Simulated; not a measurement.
Geometry optimisation, RKS B3LYP-D4/STO-3G.

The input (input.yaml):

```yaml
crystal:
  periodic: [false, false, false]
  atoms:
    - { symbol: Si, position_ang: [0.0, 0.0, 0.0] }
    - { symbol: O, position_ang: [0.0, 0.0, 1.68] }
    - { symbol: H, position_ang: [-0.9095, -0.2814, 2.0171] }
    - { symbol: "N", position_ang: [1.7163, 0.0, -0.6061] }
    - { symbol: C, position_ang: [2.4072, -1.273, -0.8567] }
    - { symbol: H, position_ang: [1.7433, -1.947, -1.4373] }
    - { symbol: H, position_ang: [3.3364, -1.083, -1.4334] }
    - { symbol: H, position_ang: [2.6645, -1.7518, 0.1112] }
    - { symbol: C, position_ang: [2.4114, 1.273, -0.8449] }
    - { symbol: H, position_ang: [3.0382, 1.1875, -1.757] }
    - { symbol: H, position_ang: [1.6647, 2.0824, -0.9844] }
    - { symbol: H, position_ang: [3.0569, 1.5118, 0.0259] }
    - { symbol: "N", position_ang: [-0.8572, 1.4851, -0.6061] }
    - { symbol: C, position_ang: [-2.2719, 1.4087, -0.9981] }
    - { symbol: H, position_ang: [-2.8245, 0.7784, -0.2704] }
    - { symbol: H, position_ang: [-2.7088, 2.429, -1.0098] }
    - { symbol: H, position_ang: [-2.3521, 0.9607, -2.0106] }
    - { symbol: C, position_ang: [-0.1354, 2.762, -0.7039] }
    - { symbol: H, position_ang: [-0.2436, 3.1711, -1.73] }
    - { symbol: H, position_ang: [-0.5567, 3.4827, 0.0276] }
    - { symbol: H, position_ang: [0.9399, 2.5975, -0.4831] }
    - { symbol: Cl, position_ang: [-1.0032, -1.7381, -0.7093] }
basis:
  gaussian: { orbitals: STO-3G }
hamiltonian:
  xc: b3lyp
  dispersion: d4
relax:
  f_tol: 0.02
  max_steps: 40
```

Run as:

```bash
$ dft run input.yaml --threads 1 --pin off --max-ram 2048MiB --backend cpu --events-out ev --progress --plain --runs-dir out
```

Where does it end, and by what steps?

It did not converge within its limit. Limits of this set-up: minimal basis. After 39 steps the energy has fallen by 2.211 eV; H15 moved furthest, 3.10 Å.

```
step  energy less start (eV)  largest force component (eV/Å)  accepted
   0                  0.0000                           3.456       yes
   2                 -1.5748                           0.472       yes
   4                 -1.7600                           0.467       yes
   6                 -1.8609                           0.546       yes
   8                 -1.9402                           0.241       yes
  10                 -2.0046                           0.210       yes
  12                 -2.0354                           0.349       yes
  14                 -2.0611                           0.117       yes
  16                 -2.0723                           0.140       yes
  18                 -2.0829                           0.140       yes
  20                 -2.0875                           0.156       yes
  22                 -2.0933                           0.297       yes
  24                 -2.1072                           0.120       yes
  26                 -2.1237                           0.479       yes
  28                 -2.1556                           0.464       yes
  30                 -2.1726                           0.154       yes
  32                 -2.1761                           0.033       yes
  34                 -2.1795                           0.310       yes
  36                 -2.1838                           0.533       yes
  38                 -2.1933                           0.396       yes
  39                 -2.2110                           0.198       yes
```

```xyz
22
Properties=species:S:1:pos:R:3
Si 0.225 0.441 0.241
O 0.859 1.068 1.684
H 0.836 0.300 2.361
N 1.318 -0.205 -0.952
C 1.922 -1.556 -0.758
H 1.170 -2.233 -0.316
H 2.233 -1.969 -1.736
H 2.817 -1.540 -0.098
C 2.279 0.742 -1.597
H 2.553 0.372 -2.602
H 1.802 1.732 -1.706
H 3.219 0.869 -1.017
N -0.541 1.797 -0.503
C -1.160 1.640 -1.851
H -0.594 0.888 -2.426
H -2.221 1.316 -1.795
H -1.127 2.603 -2.396
C -1.233 2.800 0.356
H -1.169 3.804 -0.105
H -2.307 2.566 0.514
H -0.729 2.825 1.339
Cl -1.034 -1.205 0.785
```

Time of the run: 6.7 min on 1 thread of Intel(R) Xeon(R) Platinum 8259CL CPU @ 2.50GHz (Skylake/Cascade Lake), with other jobs on the host, peak memory 0.24 GiB.
